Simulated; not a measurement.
The input (input.yaml):

```yaml
crystal:
  periodic: [false, false, false]
  atoms:
    - { symbol: I, position_ang: [-2.372253, -0.07884, 0.872612] }
    - { symbol: C, position_ang: [-0.167748, -0.005522, 0.061654] }
    - { symbol: Cl, position_ang: [2.344665, 0.077637, -0.86234] }
    - { symbol: H, position_ang: [0.112199, -1.054565, 0.008349] }
    - { symbol: H, position_ang: [-0.273372, 0.490286, -0.899973] }
    - { symbol: H, position_ang: [0.356509, 0.571004, 0.819598] }
total_charge: -1
basis:
  gaussian: { orbitals: def2-SVP }
hamiltonian:
  xc: pbe0
  dispersion: d4
neb:
  order_check: false
  images: 9
  f_tol: 0.03
  max_iterations: 53
  final_atoms:
    - { symbol: I, position_ang: [-2.89679498, -0.0961049, 1.06367972] }
    - { symbol: C, position_ang: [0.44508943, 0.01475963, -0.16324095] }
    - { symbol: Cl, position_ang: [2.139531, 0.07106795, -0.788177] }
    - { symbol: H, position_ang: [0.14996655, -1.02763858, -0.00591454] }
    - { symbol: H, position_ang: [-0.22697308, 0.47952078, -0.89177506] }
    - { symbol: H, position_ang: [0.38918109, 0.55839512, 0.78532783] }
  initial_path:
    images:
      - { positions_ang: [[-2.372253, -0.07884, 0.872612], [-0.167748, -0.005522, 0.061654], [2.344665, 0.077637, -0.86234], [0.112199, -1.054565, 0.008349], [-0.273372, 0.490286, -0.899973], [0.356509, 0.571004, 0.819598]] }
      - { positions_ang: [[-2.38940831, -0.0796153, 0.87635269], [-0.12308002, -0.0039784, 0.04623725], [2.31696508, 0.07635651, -0.85444811], [0.1126276, -1.05611332, 0.00973424], [-0.27436751, 0.49138612, -0.89991208], [0.35726316, 0.57196439, 0.82193602]] }
      - { positions_ang: [[-2.40656363, -0.08039061, 0.88009338], [-0.07841203, -0.0024348, 0.0308205], [2.28926515, 0.07507602, -0.84655622], [0.11305621, -1.05766164, 0.01111948], [-0.27536302, 0.49248624, -0.89985117], [0.35801732, 0.57292478, 0.82427404]] }
      - { positions_ang: [[-2.42371894, -0.08116591, 0.88383407], [-0.03374405, -0.00089119, 0.01540374], [2.26156523, 0.07379552, -0.83866434], [0.11348481, -1.05920996, 0.01250472], [-0.27635853, 0.49358636, -0.89979025], [0.35877148, 0.57388518, 0.82661206]] }
      - { positions_ang: [[-2.44087426, -0.08194122, 0.88757476], [0.01092393, 0.00065241, -1.301e-05], [2.2338653, 0.07251503, -0.83077245], [0.11391342, -1.06075828, 0.01388995], [-0.27735403, 0.49468648, -0.89972933], [0.35952564, 0.57484557, 0.82895008]] }
      - { positions_ang: [[-2.45802957, -0.08271652, 0.89131545], [0.05559191, 0.00219601, -0.01542976], [2.20616538, 0.07123454, -0.82288056], [0.11434202, -1.0623066, 0.01527519], [-0.27834954, 0.49578661, -0.89966842], [0.3602798, 0.57580596, 0.8312881]] }
      - { positions_ang: [[-2.54578265, -0.0853942, 0.9257883], [0.13349142, 0.00470874, -0.044992], [2.1928385, 0.07120122, -0.81593985], [0.12146693, -1.05537299, 0.01103725], [-0.26807425, 0.49253344, -0.89808974], [0.36606006, 0.57232379, 0.82209604]] }
      - { positions_ang: [[-2.63353574, -0.08807187, 0.96026116], [0.21139092, 0.00722146, -0.07455424], [2.17951163, 0.0711679, -0.80899913], [0.12859183, -1.04843939, 0.0067993], [-0.25779896, 0.48928027, -0.89651107], [0.37184031, 0.56884162, 0.81290399]] }
      - { positions_ang: [[-2.72128882, -0.09074955, 0.99473401], [0.28929043, 0.00973418, -0.10411648], [2.16618475, 0.07113458, -0.80205842], [0.13571674, -1.04150579, 0.00256135], [-0.24752367, 0.48602711, -0.8949324], [0.37762057, 0.56535945, 0.80371193]] }
      - { positions_ang: [[-2.8090419, -0.09342722, 1.02920687], [0.36718993, 0.01224691, -0.13367871], [2.15285787, 0.07110126, -0.79511771], [0.14284164, -1.03457218, -0.0016766], [-0.23724838, 0.48277394, -0.89335373], [0.38340083, 0.56187728, 0.79451988]] }
      - { positions_ang: [[-2.89679498, -0.0961049, 1.06367972], [0.44508943, 0.01475963, -0.16324095], [2.139531, 0.07106795, -0.788177], [0.14996655, -1.02763858, -0.00591454], [-0.22697308, 0.47952078, -0.89177506], [0.38918109, 0.55839512, 0.78532783]] }
```

Run as:

```bash
$ dft run input.yaml --threads 1 --pin off --max-ram 2048MiB --backend cpu --events-out ev --progress --plain --runs-dir out
```

Hardware: 1 thread of Intel(R) Xeon(R) Platinum 8488C (Sapphire Rapids), on a shared host.

Roughly how long does this run take, and how much memory?

2.8 min, with a peak of 0.25 GiB, for 8 band iterations.
